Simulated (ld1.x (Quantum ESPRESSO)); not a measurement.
# Configuration tests for V (Z = 23) (ultrasoft)

* Element: V (Z = 23)
* Generator: ld1.x (Quantum ESPRESSO) 7.5
* Type: ultrasoft
* Functional: PBE
* Relativity: scalar-relativistic
* Frozen core: [Ne]
* Valence charge: 13
* Reference configuration: 3s2 3p6 3d3 4s2 4p0
* Partial waves: 3s (bound): rcut 1.55, rcutus 1.70 bohr; 4s (bound): rcut 1.55, rcutus 1.70 bohr; 3p (bound): rcut 1.50, rcutus 2.14 bohr; 4p (bound, empty): rcut 1.50, rcutus 2.14 bohr; 3d (bound): rcut 2.00, rcutus 2.20 bohr; 3d channel at 1.65 Ry: rcut 2.00, rcutus 2.20 bohr
* Local potential: all-electron potential smoothed inside 1.55 bohr (lloc = -1)
* Core correction: a·sin(br)/r model core, default radius (core density twice the valence density)
* Augmentation charge: PSQ, radius 1.65 bohr

Energies are relative to the spin-unpolarised reference configuration 3s2 3p6 3d3 4s2 4p0; without spin polarisation the order of configurations can differ from experiment. Not all tests gave a result: 2 of 7 tests not solved or not reliable. Left out of the table: 3s2 3p6 3d2 4s0 4p0 (solver errors, printed error -1179 eV); 3s2 3p6 3d1 4s0 4p0 (solver errors, printed error -1025 eV).

Its overlap operator is not positive definite in a basis up to 400 Ry (lowest eigenvalue p -5.63), so the file is unfit for use: the generalised eigenproblem breaks down once the basis is large enough, and its test numbers describe a broken file.

```json
{"valence configuration": "3s2 3p6 3d3 4s1 4p0", "charge": "+1", "ΔE all-electron (eV)": "7.735", "error AE − PS (meV)": "-3.0"}
{"valence configuration": "3s2 3p6 3d3 4s0 4p0", "charge": "+2", "ΔE all-electron (eV)": "22.031", "error AE − PS (meV)": "-39"}
{"valence configuration": "3s2 3p6 3d4 4s1 4p0", "charge": "0", "ΔE all-electron (eV)": "0.586", "error AE − PS (meV)": "-49"}
{"valence configuration": "3s2 3p6 3d3 4s0 4p1", "charge": "+1", "ΔE all-electron (eV)": "11.840", "error AE − PS (meV)": "-99"}
{"valence configuration": "3s2 3p6 3d3.5 4s1.5 4p0", "charge": "0", "ΔE all-electron (eV)": "0.055", "error AE − PS (meV)": "-16"}
```

The ghost test of this file was not conclusive.

The calculation behind this took 2 s of wall time on one thread (processor not recorded).
